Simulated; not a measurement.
Q: Md29+, 72 electrons, occupied as [Xe] 4f14 5d4. All-electron calculation, scalar-relativistic Kohn-Sham, BLYP, spin-polarised, spherical densities, finite nucleus; open shells are filled with parallel spins first (spin-orbit coupling, left out, can overturn this in heavy ions); Fermi nuclear charge, rms radius 5.89 fm (estimated from 0.836 A^(1/3) + 0.57 fm). Program: a radial shooting solver on a logarithmic mesh with Libxc functionals. Some entries of the table are withheld. Estimate them.

orbital  occ.  eigenvalue (eV)  <r^2> (bohr^2)
1s up       1        -147051.5       0.0001988
1s down     1        -147051.5       0.0001987
2s up       1        -29203.70        0.002930
2s down     1        -29202.25        0.002930
2p up       3        -23531.36        0.002773
2p down     3        -23530.06        0.002773
3s up       1        -8191.779         0.01880
3s down     1        -8191.121         0.01880
3p up       3        -6648.914         0.02101
3p down     3        -6648.208         0.02101
3d up       5        -5500.879         0.01765
3d down     5        -5499.753         0.01765
4s up       1        -2774.137         0.08441
4s down     1        -2772.775         0.08441
4p up       3        -2268.610          0.1009
4p down     3        -2267.344          0.1009
4d up       5        -1829.124          0.1082
4d down     5        -1827.611          0.1080
4f up       7        -1390.757         0.09981
4f down     7        -1389.207         0.09954
5s up       1        -1208.677          0.3164
5s down     1        -1202.428          0.3151
5p up       3        -1030.995          0.3861
5p down     3        -1023.813          0.3853
5d up       4              (1)             (2)
5d down     0              (3)             (4)

A: 
(1) 5d up eigenvalue (eV): -861.1221
(2) 5d up <r^2> (bohr^2): 0.4555
(3) 5d down eigenvalue (eV): -853.7312
(4) 5d down <r^2> (bohr^2): 0.4561

The run behind this took 0.28 s (wall time) on one thread (processor not recorded).
